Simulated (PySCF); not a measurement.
Geometry (Å), X unknown:
```json
{"atom": "N1", "x": "2.16", "y": "-0.41", "z": "-0.61"}
{"atom": "C2", "x": "0.86", "y": "-0.20", "z": "-0.24"}
{"atom": "C3", "x": "0.08", "y": "-1.24", "z": "0.30"}
{"atom": "C4", "x": "-1.23", "y": "-1.02", "z": "0.72"}
{"atom": "C5", "x": "-1.81", "y": "0.24", "z": "0.61"}
{"atom": "C6", "x": "-1.06", "y": "1.29", "z": "0.07"}
{"atom": "C7", "x": "0.25", "y": "1.07", "z": "-0.35"}
{"atom": "X8", "x": "1.23", "y": "2.51", "z": "-1.08"}
{"atom": "H9", "x": "2.59", "y": "0.29", "z": "-1.20"}
{"atom": "H10", "x": "2.45", "y": "-1.36", "z": "-0.77"}
{"atom": "H11", "x": "0.53", "y": "-2.23", "z": "0.39"}
{"atom": "H12", "x": "-1.80", "y": "-1.86", "z": "1.13"}
{"atom": "H13", "x": "-2.84", "y": "0.41", "z": "0.93"}
{"atom": "H14", "x": "-1.49", "y": "2.28", "z": "-0.04"}
```

Total charge 0, multiplicity 1, PBE0-D3(BJ)/def2-SVP geometry.

GIAO shieldings of the other atoms, PBE, x2c-TZVPall-2c with free s on X and pcSseg-1 elsewhere, two-component X2C with screened spin–orbit coupling, gas phase (PySCF).

| atoms | spin-free (ppm) | with spin–orbit (ppm) |
| --- | --- | --- |
| N1 | 177.9 | 176.8 |
| C2 | 33.9 | 34.7 |
| C3 | 65.0 | 65.8 |
| C4 | 49.7 | 50.1 |
| C5 | 60.2 | 60.3 |
| C6 | 44.2 | 44.3 |
| C7 | 55.7 | 68.3 |
| H9/H10 | 27.45 | 27.44 |
| H11 | 24.74 | 24.74 |
| H12 | 24.25 | 24.21 |
| H13 | 24.68 | 24.75 |
| H14 | 24.02 | 23.88 |

The difference holds spin–orbit coupling.

What is X, and roughly what is its own shielding with spin–orbit coupling?

Results:

X is bromine (Br); σ = 2432 ppm at X8. The compound is `C1=CC=C(Br)C(N)=C1`, C6H6BrN.

Cost: of two timed runs behind this (inputs of 14 atoms), the shorter took 24 s of wall time and the longer 80 s, on one thread of Arm Neoverse V2. The hosts were shared with other jobs.
